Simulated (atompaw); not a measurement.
An all-electron radial function and its pseudo partner (actinium (Ac))

Columns: radius, all-electron u(r) and pseudo u(r) of the 5d shell (level -80.13 eV) of actinium in the configuration [Xe] 4f14 5d10 6s2 6p6 6d1 7s2 7p0; PBE, scalar-relativistic, PAW (atompaw) scheme, atompaw 4.2.0.5.

```csv
r (bohr),all-electron,pseudo
0.106,0.4173,0.0023
0.212,-0.3951,0.0181
0.317,-0.6168,0.0574
0.423,-0.1629,0.1265
0.529,0.4241,0.2239
0.635,0.8678,0.3420
0.740,1.1092,0.4662
0.846,1.1859,0.5827
0.952,1.1499,0.6736
1.058,1.0501,0.7260
1.163,0.9231,0.7333
1.269,0.7887,0.6973
1.375,0.6607,0.6270
1.481,0.5455,0.5374
1.587,0.4453,0.4445
1.692,0.3611,0.3611
1.798,0.2901,0.2901
1.904,0.2317,0.2317
2.010,0.1842,0.1842
2.115,0.1462,0.1462
2.221,0.1153,0.1153
2.327,0.0908,0.0908
2.433,0.0713,0.0713
2.538,0.0560,0.0560
2.644,0.0438,0.0438
2.750,0.0342,0.0342
```

Question: How many radial nodes do the two functions have?

Answer: The all-electron 5d function has n − l − 1 = 2; the pseudo-wave has 0, since the states of the same l below it are removed with the core.

Question: At about which radius was the pseudo-wave matched?

Answer: 1.75 bohr, where the columns begin to agree (steps of 0.11 bohr).

Question: Is the pseudo-wave norm-conserving?

Answer: No, it belongs to a PAW set: the norm inside the radius is not constrained, and the difference is carried by the augmentation charge.

Cost: the atompaw run behind this needed 21 s (wall time) on one thread (processor not recorded).
